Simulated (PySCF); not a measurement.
Input of a run (PBE0-D3(BJ)/def2-SVP geometry optimisation, gas phase (PySCF 2.14.0)), started from a GFN2-xTB structure with every atom displaced at random (by about 0.03 Å):
```
{"job": {"xc": "PBE0", "basis": "def2-SVP", "d3": "d3bj", "grid": 1, "maxiter": 40, "shake": 0.03, "kind": "geom"}, "charge": 0, "multiplicity": 1}
Al     0.036050     0.052030    -2.129460
O      0.586680    -0.167950    -0.409110
C      0.187930    -1.335270     0.304230
C     -1.157520    -1.441670     0.481070
C      1.124990     0.920040     0.302830
C      0.098490     1.631680     1.224690
H      0.791530    -1.319710     1.296920
H      0.662320    -2.159430    -0.270520
H     -1.662870    -0.638490     1.173970
H     -1.727230    -1.391140    -0.462030
H     -1.531930    -2.417300     0.962050
H      2.016030     0.594310     0.932540
H      1.391140     1.676080    -0.454770
H     -0.231790     0.985520     2.082230
H      0.524090     2.497560     1.638610
H     -0.771640     1.915930     0.669770
F      1.249120     1.016030    -2.769200
F     -1.425230     1.030510    -1.855130
F     -0.222920    -1.455280    -2.634080
```

Output (energies in Eh, forces in Eh/bohr):
```
step   0  E = -774.70910295  max force = 0.160098
step   1  E = -774.74630740  max force = 0.026804
step   2  E = -774.74921138  max force = 0.005750
step   3  E = -774.74969378  max force = 0.001602
step   4  E = -774.74983784  max force = 0.002733
step   5  E = -774.74995299  max force = 0.003481
step   6  E = -774.74998457  max force = 0.002039
step   7  E = -774.75002305  max force = 0.000747
step   8  E = -774.75006113  max force = 0.001072
step   9  E = -774.75008342  max force = 0.001038
step  10  E = -774.75009941  max force = 0.000913
step  11  E = -774.75009890  max force = 0.000581
step  12  E = -774.75009600  max force = 0.000401
step  13  E = -774.75009641  max force = 0.000245
optimisation converged
```

Question: Summarise the run.

Answer: The energy falls by 107.6 kJ/mol over 14 energy and gradient evaluations, the largest force component goes from 0.1601 to 2.4e-04 Eh/bohr, and the atoms move by 0.159 Å rms after alignment. The bond that changes most is C3–C4 (ends: carbon bonded to C, O and 2 H; carbon bonded to C and 3 H), which lengthens by 0.148 Å. Bonds longer at the end by more than 0.005 Å: 7 of 18; shorter: 9. Among the angles that change most is H9–C4–H11, from 101.1° to 108.6°. Among the dihedrals that turn most is Al1–O2–C5–H13, from -17° to -35°. The energy rose by more than 1e-6 Eh at step 12. The first step brought 91 % of the lowering.

Question: What are the final bond lengths?

Answer: Al1–O2 1.897 Å, Al1–F17 1.669 Å, Al1–F18 1.672 Å, Al1–F19 1.670 Å, O2–C3 1.444 Å, O2–C5 1.442 Å, C3–C4 1.509 Å, C3–H7 1.100 Å, C3–H8 1.099 Å, C4–H9 1.098 Å, C4–H10 1.099 Å, C4–H11 1.100 Å, C5–C6 1.508 Å, C5–H12 1.101 Å, C5–H13 1.099 Å, C6–H14 1.100 Å, C6–H15 1.100 Å, C6–H16 1.100 Å. Numbering counts from 1 in the input's order; the species is `CC[O](CC)->[Al]([F])([F])[F]` (Al(OEt2)F3).

The run used 180 basis functions and 85 SCF cycles in all.

Stationary, but not proved a minimum. One conformer, not necessarily the lowest.

Time and hardware: the PBE0-D3(BJ)/def2-SVP geometry optimisation behind this (19 atoms in its input) took 1.9 min on 2 threads of Intel Xeon 6975P-C, with a peak memory of 0.84 GiB. The host was shared with other jobs, which can slow a run.
